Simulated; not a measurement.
Results of a calculation; reference values are marked as such.
Eu V, 59 electrons, occupied as [Kr] 4d10 4f5 5p6 6p2 (not the ground configuration). Code: a radial shooting solver on a logarithmic mesh with Libxc functionals. Model: scalar-relativistic Kohn-Sham, PBE, spin-polarised, spherical densities, finite nucleus; open shells are filled with parallel spins first (spin-orbit coupling, left out, can overturn this in heavy ions); Fermi nuclear charge, rms radius 5.1115 fm.

Unscreened Slater integrals over Kohn-Sham orbitals (hartree). They are taken over the spin-up orbitals. Empty in this configuration: 5s.

\begin{tabular}{lr}
integral & value \\ \hline
F0(6p,6p) & 0.29280 \\
F2(6p,6p) & 0.16268 \\
F0(6p,4f) & 0.38269 \\
F2(6p,4f) & 0.065903 \\
G2(6p,4f) & 0.017278 \\
G4(6p,4f) & 0.016251 \\
F0(6p,5p) & 0.35869 \\
F2(6p,5p) & 0.11118 \\
G0(6p,5p) & 0.021462 \\
G2(6p,5p) & 0.030189 \\
F0(6p,4d) & 0.38814 \\
F2(6p,4d) & 0.054906 \\
G1(6p,4d) & 0.012553 \\
G3(6p,4d) & 0.013103 \\
F0(6p,5s) & 0.36445 \\
G1(6p,5s) & 0.034480 \\
F0(4f,4f) & 1.1619 \\
F2(4f,4f) & 0.56328 \\
F4(4f,4f) & 0.35561 \\
F6(4f,4f) & 0.25646 \\
F0(4f,5p) & 0.75133 \\
F2(4f,5p) & 0.26670 \\
G2(4f,5p) & 0.12691 \\
G4(4f,5p) & 0.10228 \\
F0(4f,4d) & 1.2618 \\
F2(4f,4d) & 0.61434 \\
F4(4f,4d) & 0.39430 \\
G1(4f,4d) & 0.72358 \\
G3(4f,4d) & 0.45701 \\
G5(4f,4d) & 0.32388 \\
F0(4f,5s) & 0.82040 \\
G3(4f,5s) & 0.14738 \\
F0(5p,5p) & 0.62825 \\
F2(5p,5p) & 0.34172 \\
F0(5p,4d) & 0.77738 \\
F2(5p,4d) & 0.23409 \\
G1(5p,4d) & 0.066815 \\
G3(5p,4d) & 0.065965 \\
F0(5p,5s) & 0.66162 \\
G1(5p,5s) & 0.44868 \\
F0(4d,4d) & 1.3942 \\
F2(4d,4d) & 0.71035 \\
F4(4d,4d) & 0.47592 \\
F0(4d,5s) & 0.85400 \\
G2(4d,5s) & 0.094863 \\
F0(5s,5s) & 0.70303 \\
\end{tabular}

Derived for the open shells (J is the average intra-shell exchange parameter used in DFT+U). 4f: F4/F2 = 0.631, F6/F2 = 0.455, J = (286 F2 + 195 F4 + 250 F6)/6435 = 0.04577 hartree. 6p: J = F2/5 = 0.03254 hartree.

Time and hardware: the calculation behind this took 0.19 s of wall time on one thread (processor not recorded).
